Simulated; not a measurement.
`[CH3][GeH]([CH3])[C]#N` + H₂ → `[CH3][GeH2][C]#N` + CH₄ at 700 K and 1 bar (hydrogenolysis of a Ge–C bond).

Gas-phase electronic energies from the program, PBE0-D4/def2-TZVP geometries. CCSD(T)/CBS adds triple-zeta CCSD(T) − MP2 to the extrapolated MP2 energy (def2 sets, frozen cores). This one scheme is used for every species. For Ge outer-core shells are correlated without core-valence functions, which leaves a few kJ/mol of doubt a bond. Scalar relativity is left out up to krypton.

```csv
species,CCSD(T)/CBS energy (Eh),H − E (kJ/mol),S (J/(mol·K))
`[CH3][GeH]([CH3])[C]#N`,-2249.19331,322.5,497.0
H₂,-1.17544,46.8,155.3
`[CH3][GeH2][C]#N`,-2209.91781,226.9,427.4
CH₄,-40.46206,145.9,224.0
```

H − E and S are ideal-gas, rigid-rotor, harmonic terms from PBE0-D4/def2-TZVP. For small species the MP2-based limit differs from directly extrapolated CCSD(T) by up to some mEh (0.8 for H₂); such offsets cancel only in part. 1 Eh = 2625.50 kJ/mol, R = 8.31446 J/(mol·K).

**Question.** By hand: ΔE, ΔH, ΔS and ΔG.

**Answer.** ΔE = (-2209.91781) + (-40.46206) − (-2249.19331) − (-1.17544) = -0.01112 Eh = -29.2 kJ/mol. Δ(H − E) = 226.9 + 145.9 − 322.5 − 46.8 = 3.5, so ΔH = -25.7 kJ/mol. ΔS = 427.4 + 224.0 − 497.0 − 155.3 = -0.9 J/(mol·K). ΔG = -25.7 − 700 × (-0.9)/1000 = -25.1 kJ/mol.

**Question.** By hand: the equilibrium constant, and the temperature at which ΔG would vanish if ΔH and ΔS stayed fixed.

**Answer.** log₁₀ K = −ΔG/(RT ln 10) = 1.9. ΔG = 0 at ΔH/ΔS = 28556 K, far beyond where these terms or the molecules hold.

The number of gas molecules stays the same, so ΔS is small and ΔH decides. A doubt of 5 kJ/mol in ΔE shifts log₁₀ K by 0.4 here. These are equilibria of isolated gas molecules and say nothing of rates. Largest T1 diagnostic: 0.012 (customary marks: 0.02 for closed shells, 0.045 for open ones).

Wall times of runs on species here (2 to 12 atoms): PBE0-D4/def2-TZVP relaxation (4 runs), 0.15 to 23 s each; PBE0-D4/def2-TZVP vibrational analysis (4 runs), 0.15 s to 4.5 min each. They ran on 2 to 4 threads (processor not recorded). The program was a development build.
